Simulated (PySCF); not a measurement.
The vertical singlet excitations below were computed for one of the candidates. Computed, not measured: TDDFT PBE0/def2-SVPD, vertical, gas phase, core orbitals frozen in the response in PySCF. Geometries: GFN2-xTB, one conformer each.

```tsv
state	λ (nm)	f
S1	286.8	0.0073
S2	277.6	0.0011
S3	218.5	0.0068
S4	200.9	0.088
S5	181.5	0.0007
S6	172.7	0.0068
```

Task: Which structure fits? All have the formula C6H7NO2.
A. `CC[C@@H]1OC(=O)[C@@H]1C#N`
B. `COc1cc(O)ccn1`
C. `CC(=O)CC(=O)CC#N`
D. `N#C[C@H]1CCCOC1=O`

Result: C. Its S1, at 4.32 eV, is the lowest among the candidates; the nearest of the others has S1 at 5.34 eV. S1 is HOMO→LUMO (79%), HOMO-1→LUMO+1 (14%). Löwdin shares by element: HOMO oxygen 59%, carbon 20% or more (atoms not listed hold the other 21%); LUMO carbon 38% or more, oxygen 37% (atoms not listed hold the other 24%). At the same level the other candidates give, for their lowest levels:
- `CC[C@@H]1OC(=O)[C@@H]1C#N`: 210 nm (f 0.002); 174 nm (f 0.014); 163 nm (f 0.005); 163 nm (f 0.014); 159 nm (f 0.057); T1 5.36 eV; HOMO -8.79, LUMO -0.77 eV
- `N#C[C@H]1CCCOC1=O`: 223 nm (f 0.006); 174 nm (f 0.003); 170 nm (f 0.042); 164 nm (f 0.027); 163 nm (f 0.011); T1 5.00 eV; HOMO -8.36, LUMO -0.71 eV
- `COc1cc(O)ccn1`: 232 nm (f 0.031); 223 nm (f 0.002); 208 nm (f 0.031); 204 nm (f 0.001); 197 nm (f 0.001); T1 4.11 eV; HOMO -6.86, LUMO -0.46 eV

Shape of the structure used: `[CH3:1][C:2](=[O:3])[CH2:4][C:5](=[O:6])[CH2:7][C:8]#[N:9]`: C1–C2–C4–C5 -114°, C2–C4–C5–O6 99°, C4–C5–C7–C8 -66°.
Triplets come from the Tamm–Dancoff approximation.

Timing: 4 timed runs behind this (TDDFT PBE0/def2-SVPD; inputs of 16 atoms) took 46 to 86 s of wall time each, on one thread of various Arm Neoverse and Intel Xeon processors. The hosts were shared with other jobs.
